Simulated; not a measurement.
Stepwise reaction of `[CH3][Ga]([CH3])[SiH3]` with hydrogen fluoride, as a gas-phase model of exchange steps in deposition or etching. ΔE in kJ/mol.

Computed with an electronic-structure code on PBE0-D4/def2-TZVP structures; ΔE is electronic, products minus reactants. CCSD(T)/CBS is the MP2 limit (def2-TZVPP, def2-QZVPP) plus CCSD(T) − MP2 in def2-TZVPP, frozen cores. This one scheme is used for every species. DFT in def2-TZVPP. B3LYP here is the variant with VWN-RPA as its local correlation; programs differ in this. For Ga outer-core shells are correlated without core-valence functions, which leaves a few kJ/mol of doubt a bond. Scalar relativity is left out up to krypton.

| step | reaction | PBE-D4 | B3LYP-D4 | ωB97M-V | CCSD(T)/CBS |
| --- | --- | --- | --- | --- | --- |
| 2 | `[CH3][Ga]([F])[SiH3]` + H–F → `[F][Ga]([F])[SiH3]` + CH₄ | -103.8 | -112.9 | -109.5 | -100.0 |

(1) Give the row of step 1, `[CH3][Ga]([CH3])[SiH3]` + H–F → `[CH3][Ga]([F])[SiH3]` + CH₄. (Estimate.)

(2) By hand: ΔE of the 2 steps together at CCSD(T)/CBS.

Answers

(1) The program gave:
```csv
step,reaction,PBE-D4,B3LYP-D4,ωB97M-V,CCSD(T)/CBS
1,`[CH3][Ga]([CH3])[SiH3]` + H–F → `[CH3][Ga]([F])[SiH3]` + CH₄,-124.6,-133.7,-128.3,-119.0
```

(2) (-119.0) + (-100.0) = -219.0 kJ/mol, or -109.5 kJ/mol a step.

In ΔE each step is higher than the one before. All are downhill at CCSD(T)/CBS. PBE-D4 differs from CCSD(T)/CBS by -5.6 to -3.8 kJ/mol a step. Only this route is followed, and other bonds may react first. Isolated molecules leave out the surface, adducts and barriers. Largest T1 diagnostic: 0.015.

Wall times of runs on species here (2 to 13 atoms): PBE-D4/def2-TZVPP single point (5 runs), 0.2 to 3.5 s each on 2 to 4 threads; CCSD(T)/def2-QZVPP single point (2 runs), 0.75 to 4.8 s each on 2 threads; PBE0-D4/def2-TZVP relaxation (5 runs), 0.76 s to 3.4 min each on 2 to 4 threads; PBE0-D4/def2-TZVP vibrational analysis (5 runs), 1.2 s to 3.9 min each on 2 to 4 threads. The processor was Arm Neoverse V1 (where recorded). Some hosts were shared, so the times are rough. The program was a development build.
